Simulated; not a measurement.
Consider the substitution at a C–O bond: `CCCO[SiH3]` + CH₃NH₂ → `CCCNC` + `O[SiH3]`.

Isolated molecules relaxed with PBE0-D4/def2-TZVP; ΔE leaves out vibrations. CBS: MP2 limit from def2 TZ/QZ plus the TZ coupled-cluster correction, frozen cores. DFT in def2-TZVPP. B3LYP here is the variant with VWN-RPA as its local correlation; programs differ in this. One conformer a species, not always the lowest.

```
          level  ΔE (kJ/mol)
        ωB97M-V        -18.4
         B2PLYP        -15.5
          B3LYP        -11.5
CCSD/def2-TZVPP        -18.2
```

(1) What does CCSD(T)/CBS give? (An estimate is asked.)

Largest T1 diagnostic among the species: 0.011.

Results:

(1) Computed: -19.8 kJ/mol. The listed levels differ from it by 1.4, 4.3, 8.3, 1.6 kJ/mol.

In def2-TZVPP, CCSD(T) changes the Hartree–Fock value by −13.0 kJ/mol (the triples alone add −1.4 kJ/mol) and MP2 changes it by −17.7 kJ/mol. The D4 term adds −3.5 kJ/mol with B3LYP and −1.9 kJ/mol with PBE0; it sums over pairs of atoms, weighted by their polarisabilities, and B3LYP, whose exchange is more repulsive, gets the larger term.

CCSD(T)/CBS has its own doubt, a few kJ/mol and more with outer-core shells, so smaller differences from it don't rank the levels.

Wall times of runs on species here (6 to 16 atoms): PBE0-D4/def2-TZVPP single point (4 runs), 1 to 3.2 s each; CCSD(T)/def2-TZVPP single point (4 runs), 5.5 s to 12 min each. They ran on 2 to 4 threads of Arm Neoverse V2 or Intel Xeon Platinum 8581C (where recorded). Some hosts were shared with other jobs. The program was a development build.
